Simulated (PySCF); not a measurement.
In(F)2(Me)(SH2) (CH5F2InS), SMILES S.[CH3][In]([F])[F] (of its parts, which are bonded in the computed structure), neutral, multiplicity 1. Atoms are numbered in the order given.

```xyz
10

In     0.0682     0.4746     0.0000
F      1.1095    -0.2418    -1.5712
F      1.1095    -0.2418     1.5712
C     -1.2678     2.1544     0.0000
H     -1.8954     2.1048     0.9082
H     -1.8954     2.1048    -0.9082
H     -0.6679     3.0833     0.0000
S     -0.7295    -2.1983     0.0000
H      0.2135    -1.9759    -0.9840
H      0.2135    -1.9759     0.9840
```

Geometry: PBE-D3(BJ)/def2-SVP. The structure was generated by enumeration; whether it is a known compound was not checked. The def2 effective core potentials stand for the cores of In; spin–orbit coupling is left out.

Computed with PBE-D3(BJ)/def2-SVP (PySCF).

Frequencies are harmonic and unscaled.

```tsv
mode	ν (cm⁻¹)	IR (km/mol)	moving atoms (share of kinetic energy)
1	14	0.1	H 62 %, F 14 %, S 12 %
2	22	0.0	H 48 %, F 31 %, S 9 %
3	73	1.1	C 41 %, S 23 %, H 19 %, In 12 %
4	104	4.0	F 46 %, C 29 %, H 16 %
5	146	14.2	F 72 %, In 15 %, S 12 %
6	166	84.0	F 51 %, In 30 %, S 14 %
7	176	10.1	S 59 %, F 31 %
8	380	20.0	H 96 %
9	480	19.6	H 51 %, F 43 %
10	484	3.1	C 61 %, F 23 %, H 14 %
11	522	138.9	H 56 %, F 29 %
12	572	51.2	H 42 %, F 37 %, In 14 %
13	573	32.2	F 46 %, H 43 %, In 11 %
14	718	54.0	H 85 %, C 14 %
15	730	36.9	H 85 %, C 15 %
16	1132	1.8	H 83 %, C 17 %
17	1171	6.4	H 97 %
18	1379	3.0	H 95 %
19	1381	1.7	H 95 %
20	2441	98.6	H 97 %
21	2444	64.7	H 97 %
22	3003	0.9	H 98 %
23	3126	0.1	H 90 %, C 10 %
24	3131	0.0	H 90 %, C 10 %
```
